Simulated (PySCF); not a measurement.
C4H4O2. Atoms are numbered in the order given.

```xyz
10

O      0.1354     1.9911     0.0000
C     -0.0606     0.6729     0.0000
C     -1.1655    -0.1324     0.0000
C     -0.6454    -1.4705     0.0000
C      0.7082    -1.3587     0.0000
O      1.0646    -0.0423     0.0000
H     -0.7220     2.4285     0.0000
H     -2.2066     0.1813     0.0000
H     -1.2177    -2.3958     0.0000
H      1.5262    -2.0722     0.0000
```
Charge 0, spin multiplicity 1.

The structure is a stationary point at PBE0-D3(BJ)/def2-SVP. The values are those of a single conformer.

Computed with CAM-B3LYP/def2-TZVP in PySCF.

ESP charges are fitted to the potential on shells at 1.4 to 2.0 van der Waals radii. Atomic charges (e):

| atom | IAO | meta-Löwdin | Mulliken | ESP fit | Löwdin |
|---|---|---|---|---|---|
| O1 | -0.47 | -0.45 | -0.37 | -0.58 | 0.11 |
| C2 | 0.39 | 0.38 | 0.29 | 0.50 | -0.42 |
| C3 | -0.31 | -0.28 | -0.25 | -0.49 | -0.22 |
| C4 | -0.20 | -0.17 | -0.19 | -0.11 | -0.19 |
| C5 | -0.02 | 0.01 | -0.03 | -0.26 | -0.26 |
| O6 | -0.26 | -0.25 | -0.20 | -0.09 | 0.36 |
| H7 | 0.38 | 0.36 | 0.33 | 0.44 | 0.20 |
| H8 | 0.15 | 0.12 | 0.14 | 0.20 | 0.14 |
| H9 | 0.16 | 0.13 | 0.13 | 0.17 | 0.14 |
| H10 | 0.17 | 0.14 | 0.15 | 0.21 | 0.13 |

Computed Mayer and Wiberg (Löwdin basis) orders of the bonds:
```csv
bond,Mayer,Wiberg
O1–C2,1.20,1.76
C2–C3,1.63,1.71
C3–C4,1.20,1.39
C4–C5,1.73,1.85
C2–O6,1.16,1.58
C5–O6,1.03,1.49
O1–H7,0.88,0.98
C3–H8,0.94,0.85
C4–H9,0.95,0.85
C5–H10,0.96,0.88
```
